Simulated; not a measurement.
Ts, configuration [Rn] 5f14 6d10 7s2 7p5 (a chosen configuration; the ground configuration is not known). All-electron calculation, scalar-relativistic Kohn-Sham, PBE, spin-polarised, spherical densities, finite nucleus; open shells are filled with parallel spins first (spin-orbit coupling, left out, can overturn this in heavy ions); Fermi nuclear charge, rms radius 6.13 fm (estimated from 0.836 A^(1/3) + 0.57 fm). Program: a radial shooting solver on a logarithmic mesh with Libxc functionals.

Unscreened Slater integrals over Kohn-Sham orbitals (cm^-1). They are taken over the spin-up orbitals.

integral    value
F0(7p,7p)   69770
F2(7p,7p)   37695
F0(7p,7s)   81290
G1(7p,7s)   38037
F0(7p,6d)   85888
F2(7p,6d)   28813
G1(7p,6d)   11336
G3(7p,6d)  9413.0
F0(7s,7s)  105480
F0(7s,6d)  119120
G2(7s,6d)   39163
F0(6d,6d)  146410
F2(6d,6d)   78923
F4(6d,6d)   53634

Derived for the open shells (J is the average intra-shell exchange parameter used in DFT+U). 7p: J = F2/5 = 7539 cm^-1.

Run time: the calculation behind this took 0.38 s of wall time on one thread (processor not recorded).
